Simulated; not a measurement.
The numbers below are computed, except where a source is named.
Species: Lr98+. Configuration: [He] 2s2 2p1.

Code: a radial shooting solver on a logarithmic mesh with Libxc functionals. Model: non-relativistic Kohn-Sham, PBE, spin-polarised, spherical densities, point nucleus; open shells are filled with parallel spins first (spin-orbit coupling, left out, can overturn this in heavy ions); relativity is left out, which matters for an element this heavy.

Energy parts (hartree):
part                       energy
total                 -14347.7381
kinetic                14347.5889
electron-nucleus      -28933.2403
Hartree                  334.5179
exchange-correlation     -96.6047

Orbitals (lengths in bohr, moments of r in powers of bohr; r(90%) holds 90 % of the orbital's charge):
orbital  occ.  eigenvalue (hartree)  <1/r>  r(90%)
1s up       1             -5151.435  102.6  0.0260
1s down     1             -5150.342  102.6  0.0260
2s up       1             -1250.098  25.26  0.0902
2s down     1             -1248.222  25.23  0.0903
2p up       1             -1240.113  25.21  0.0795
2p down     0             -1237.788  25.19  0.0796

The highest occupied level is 2p up at -33745 eV. The spin density at the nucleus is -14.9 e/bohr^3 (1s -112.6, 2s 97.8). For comparison, the ionisation energy in NIST's Atomic Spectra Database is 42300 eV (theoretical). In exact Kohn-Sham theory the highest level is minus the ionisation energy, but local and semilocal functionals leave it too shallow, through self-interaction and a potential that decays too fast; potentials with the right tail come closer. Summed over all electrons, <r^2> = 0.01174 bohr^2, which gives a Langevin (diamagnetic) susceptibility term of -0.0093 x 10^-6 cm^3/mol. Virial ratio -V/T = 2.00001. The electron density at the nucleus is 7.739e+05 e/bohr^3.

Timing: the calculation behind this took 0.04 s (wall time) on one thread (processor not recorded).
